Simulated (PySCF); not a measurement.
Job file and geometry (Å, from GFN2-xTB) of an NMR shielding run on SMILES C(/C)=C/[O+](C)[BH2-]C[SiH3], C$_{5}$H$_{15}$BOSi, GIAO PBE0/pcSseg-1 NMR shielding, non-relativistic, gas phase in PySCF 2.14.0, density-fitted response routines; density fitting, a coarse starting grid and PySCF grid level 2 are the driver's defaults:

```
$ OMP_NUM_THREADS=1 python probes_run.py task.json out

{"job": {"kind": "nmr", "xc": "PBE0", "basis": "pcSseg-1"}, "charge": 0, "multiplicity": 1}
C     -1.954641    -1.187065     1.281995
C     -2.457105    -0.270090     0.221479
C     -1.707135     0.573196    -0.467555
O     -0.335817     0.684210    -0.267707
C      0.076367     2.035214    -0.174863
B      0.520514    -0.177054    -1.451362
C      2.028171    -0.323606    -0.881797
Si     2.185342    -0.857824     0.922920
H     -2.130861    -2.220630     0.988006
H     -2.491432    -1.012093     2.213984
H     -0.890017    -1.047206     1.442873
H     -3.511789    -0.319814    -0.006787
H     -2.109916     1.214859    -1.243863
H      1.150767     2.033717    -0.011090
H     -0.426155     2.513189     0.670438
H     -0.151039     2.583643    -1.094677
H      0.413547     0.488259    -2.437221
H     -0.074342    -1.203699    -1.498697
H      2.611848     0.589591    -1.033725
H      2.528731    -1.080385    -1.489941
H      3.600318    -0.966526     1.307221
H      1.579590     0.127076     1.841606
H      1.540302    -2.149976     1.178842
```

Q: Write the output of this run.

A: 
```
coarse grid: 18528 points
cycle   1  E = -588.4013229139  dE =  6.291e-01  |g| = 5.269e-01  |ddm| = 4.026e+00
cycle   2  E = -588.3750971958  dE =  2.623e-02  |g| = 6.201e-01  |ddm| = 1.074e+00
cycle   3  E = -588.4722456052  dE = -9.715e-02  |g| = 8.296e-02  |ddm| = 6.254e-01
cycle   4  E = -588.4735389590  dE = -1.293e-03  |g| = 3.728e-02  |ddm| = 8.393e-02
cycle   5  E = -588.4738591793  dE = -3.202e-04  |g| = 9.887e-03  |ddm| = 3.643e-02
cycle   6  E = -588.4738801350  dE = -2.096e-05  |g| = 4.490e-03  |ddm| = 1.143e-02
cycle   7  E = -588.4738843409  dE = -4.206e-06  |g| = 8.078e-04  |ddm| = 3.364e-03
final grid: 170968 points
cycle   8  E = -588.5325045861  dE = -5.260e-05  |g| = 1.401e-02  |ddm| = 3.788e-02
cycle   9  E = -588.5324713292  dE =  3.326e-05  |g| = 1.970e-02  |ddm| = 2.086e-02
cycle  10  E = -588.5325431896  dE = -7.186e-05  |g| = 2.008e-03  |ddm| = 1.208e-02
cycle  11  E = -588.5325441149  dE = -9.253e-07  |g| = 3.398e-04  |ddm| = 2.013e-03
cycle  12  E = -588.5325441369  dE = -2.200e-08  |g| = 1.764e-04  |ddm| = 4.240e-04
cycle  13  E = -588.5325441445  dE = -7.607e-09  |g| = 3.488e-05  |ddm| = 1.513e-04
cycle  14  E = -588.5325441448  dE = -2.597e-10  |g| = 1.125e-05  |ddm| = 3.389e-05
converged SCF energy = -588.5325441448

GIAO shielding tensors (ppm)
atom      isotropic    diamagn.    paramagn.     s11        s22        s33       span
  0 C      172.277     250.554     -78.277    156.784    178.866    181.180     24.396
  1 C       59.408     257.559    -198.151    -53.871     74.219    157.875    211.746
  2 C       33.501     252.826    -219.325    -65.279     78.865     86.919    152.198
  3 O      274.683     403.112    -128.429    208.874    296.240    318.934    110.060
  4 C      124.003     247.087    -123.084     90.459    100.179    181.372     90.913
  5 B       89.952     190.842    -100.891     58.983     75.331    135.541     76.558
  6 C      190.359     255.218     -64.859    177.905    192.748    200.426     22.521
  7 Si     425.681     880.602    -454.921    393.576    407.850    475.618     82.042
  8 H       30.033      29.877       0.156     26.637     26.938     36.525      9.889
  9 H       30.180      28.754       1.426     26.090     27.292     37.158     11.068
 10 H       28.949      34.073      -5.124     23.117     28.884     34.846     11.728
 11 H       26.147      29.812      -3.664     23.902     26.332     28.208      4.306
 12 H       25.712      30.764      -5.053     23.240     25.236     28.658      5.418
 13 H       27.604      31.917      -4.313     22.981     27.774     32.058      9.077
 14 H       28.391      30.179      -1.788     24.580     25.790     34.802     10.222
 15 H       28.415      29.919      -1.504     25.506     25.634     34.104      8.598
 16 H       28.137      32.623      -4.485     23.849     28.714     31.849      8.000
 17 H       28.364      33.730      -5.366     24.176     28.593     32.322      8.146
 18 H       31.540      32.373      -0.833     27.303     29.507     37.809     10.507
 19 H       31.820      30.698       1.121     27.084     28.311     40.064     12.980
 20 H       27.687      29.358      -1.671     24.092     25.206     33.764      9.673
 21 H       27.814      31.622      -3.808     24.571     27.791     31.080      6.509
 22 H       27.755      30.573      -2.818     24.304     26.523     32.437      8.132
```

Size and cost of the density-fitted run: 218 basis functions, 85 s wall time on 1 thread of an Arm Neoverse N1, shared host; peak memory 1.1 GiB.
